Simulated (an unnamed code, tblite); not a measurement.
Cost and result up the ladder for Ge₉H₁₆, a cluster cut from cubic germanium (25 atoms). Charge 0, multiplicity 1. Geometry: r2SCAN-D4/def2-SVP.

```
atom   x (Å)   y (Å)   z (Å)
 Ge1   2.675  -0.432  -0.905
 Ge2   0.487  -1.721   2.226
 Ge3   0.547   2.121   1.255
 Ge4  -0.587   1.328  -2.460
 Ge5  -2.776   0.041   0.671
 Ge6   1.851   0.072   1.322
 Ge7   0.899  -0.587  -2.551
 Ge8  -1.580  -2.044   0.998
 Ge9  -1.364   1.809  -0.211
 H10   3.481  -1.746  -0.883
 H11   3.634   0.697  -1.331
 H12   1.292  -3.036   2.246
 H13   0.134  -1.368   3.685
 H14   1.421   3.282   0.738
 H15   0.067   2.484   2.674
 H16   0.180   2.562  -2.978
 H17  -1.790   1.099  -3.395
 H18  -3.330   0.502   2.034
 H19  -3.977  -0.190  -0.267
 H20   3.068   0.271   2.254
 H21   1.523  -0.674  -3.958
 H22   0.093  -1.877  -2.318
 H23  -2.481  -3.023   1.778
 H24  -1.273  -2.682  -0.368
 H25  -2.193   3.113  -0.254
```

The unnamed code on 2 threads of AMD EPYC 7R13 on a shared host and a share (18 GiB) of an NVIDIA H100 80GB HBM3; xTB runs through tblite. Times are rough, summed over both states, and most runs start from the orbitals of an earlier one. PBE0-D4/def2-TZVP serves as the yardstick here, not as an exact answer. The other state is a triplet.

The xTB rows come from tblite. Single mean-field runs in def2-TZVP are fitted with def2-universal-jkfit. HOMO above LUMO, or a gap near zero within one spin, warns that the state may not be the lowest or that an electron is smeared out.

xTB has no spin-polarisation term.

```csv
level,functions,wall time,vertical triplet (eV),difference from PBE0-D4/def2-TZVP (eV),remarks
GFN2-xTB,97,–,4.74,-0.76,–
GFN1-xTB,113,–,3.55,-1.95,–
PBE-D4/def2-TZVP,528,25 s,4.98,-0.53,gap within one spin near zero (triplet)
PBE0-D4/def2-TZVP,528,28 s,5.51,0.00,–
```
